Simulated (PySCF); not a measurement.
## Substituent effects on chemical shifts

Parent skeleton `[SiH3:1][O:2][SiH2:3][SiH3:4]`; one hydrogen on atom 1 is replaced by X. Hydrogens on one atom are averaged.

PySCF calculation with GIAO PBE0/pcSseg-1 shieldings and PBE0-D3(BJ)/def2-SVP structure; fast rotation and ring inversion assumed for equivalent nuclei, non-relativistic, isolated molecule, a single conformation.

δ = σ(ref) − σ, references computed at the same level: ²⁹Si, ¹H against TMS; H2O for ¹⁷O.

Parent (X = H): Si1 -35.8, O2 -6.7, Si3 -20.2, Si4 -110.1, H(Si1) 4.95, H(Si3) 5.46, H(Si4) 3.56 ppm. Effects are Δδ = δ(X) − δ(H), positive for deshielding.

Four derivatives gave (Δδ, ppm):
```csv
compound,Si1,O2,Si3,Si4,H(Si1),H(Si3),H(Si4)
1,+9.7,-0.4,+3.8,+2.9,+0.02,-0.02,-0.04
2,-12.6,+2.2,+2.4,+6.2,+0.05,+0.07,-0.12
3,+14.0,+14.2,-7.0,+7.3,-0.02,+0.00,+0.01
4,-20.8,+38.6,-2.5,+0.9,-0.24,+0.02,+0.04
```

**Question.** Their substituents are B(OH)2, COCH3, CONMe2, allyl. Which is which?

**Answer.** 1: X = B(OH)2 (OB(O)[SiH2]O[SiH2][SiH3]); 2: X = COCH3 (CC(=O)[SiH2]O[SiH2][SiH3]); 3: X = allyl (C=CC[SiH2]O[SiH2][SiH3]); 4: X = CONMe2 (CN(C)C(=O)[SiH2]O[SiH2][SiH3]).

Experimental scales use liquid or dissolved standards, which lie at an offset from isolated H2O (liquid H2O: subtract about 36 ppm).

Cost: 5 timed runs behind this (PBE0/pcSseg-1 NMR shielding; inputs of 12 to 22 atoms) took 13 to 51 s of wall time each (median 31 s), on one thread of Arm Neoverse V1 or Arm Neoverse V2 (where recorded). Some hosts were shared with other jobs, which can slow a run.
